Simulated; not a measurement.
Cl$_{2}$GeH$_{2}$O$_{2}$ (`[OH][Ge]([OH])([Cl])[Cl]`). Total charge 0; spin multiplicity 1.

Z-matrix (Å, degrees):
```
Ge
O 1 1.743
Cl 1 2.116 2 107.1
O 1 1.752 2 107.4 3 121.5
Cl 1 2.133 2 112.4 3 -118.8
H 2 0.962 1 111.8 3 -157.2
H 4 0.961 1 113.3 2 160.8
```

List the harmonic frequencies (cm⁻¹, unscaled) at PBE0-D4/def2-TZVP. (Estimate.)

The program gave: 101, 142, 160, 200, 213, 235, 267, 425, 458, 740, 768, 930, 948, 3873, 3885.

Is this a minimum?

Yes, all 15 modes are real.

Give the ideal-gas thermochemistry at 298.15 K and 1 bar (rigid rotor, harmonic oscillator; point group C1, symmetry number 1).

Zero-point energy 79.8 kJ/mol; H(298) − E = 102.6 kJ/mol; entropy 370.2 J/(mol·K), of which translation 173.4, rotation 118.3, vibration 78.4; G(298) − E = -7.7 kJ/mol.

And at 400, 500, 600, 800 and 1000 K?


```tsv
T (K)	H − E (kJ/mol)	S (J/mol/K)	G − E (kJ/mol)
400	114.3	403.7	-47.2
500	126.5	430.9	-89.0
600	139.2	454.2	-133.3
800	165.7	492.3	-228.1
1000	193.1	522.8	-329.7
```

Wall-clock times of runs on this molecule (7 atoms): PBE0-D4/def2-TZVP relaxation, 43 s; PBE0-D4/def2-TZVP vibrational analysis, 2.3 min. They ran on 4 threads of Arm Neoverse V1. The hosts were shared, and the program was a development build.
